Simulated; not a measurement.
Bonds to the group Y in football cage [(HSn)11(YSn)O14(OH)6]2+, five-coordinate site. Gas-phase values, no solvent. Each species was relaxed from one start; no search for lower structures was made at this level. In the def2 sets, heavy atoms carry core potentials. Strings in code marks are SMILES.

Computed with PBE-D3(BJ)/def2-SVP run with an electronic-structure code.

```csv
species,LUMO (eV),vertical electron affinity (Delta-SCF) (eV),HOMO (eV)
"group removed as a radical (football cage [(HSn)11(Sn)O14(OH)6]2+, five-coordinate site, radical)",–,–,–
"Y = ethyl (football cage [(HSn)11(ethylSn)O14(OH)6]2+, five-coordinate site)",-8.19,6.74,-11.87
"Y = phenyl (football cage [(HSn)11(phenylSn)O14(OH)6]2+, five-coordinate site)",[?],6.70,-10.81
"Y = 2,2,2-trifluoroethyl (football cage [(HSn)11(2,2,2-trifluoroethylSn)O14(OH)6]2+, five-coordinate site)",-8.32,6.86,-12.11
"Y = cyclopentyl (football cage [(HSn)11(cyclopentylSn)O14(OH)6]2+, five-coordinate site)",-8.12,[?],-11.64
"Y = but-3-enyl (football cage [(HSn)11(but-3-enylSn)O14(OH)6]2+, five-coordinate site)",-8.16,[?],-10.31
Y = methyl,[?],6.77,-12.04
```

Some entries are withheld; supply them.


- Y = phenyl (football cage [(HSn)11(phenylSn)O14(OH)6]2+, five-coordinate site), LUMO (eV): -8.13
- Y = cyclopentyl (football cage [(HSn)11(cyclopentylSn)O14(OH)6]2+, five-coordinate site), vertical electron affinity (Delta-SCF) (eV): 6.69
- Y = but-3-enyl (football cage [(HSn)11(but-3-enylSn)O14(OH)6]2+, five-coordinate site), vertical electron affinity (Delta-SCF) (eV): 6.72
- Y = methyl, LUMO (eV): -8.23
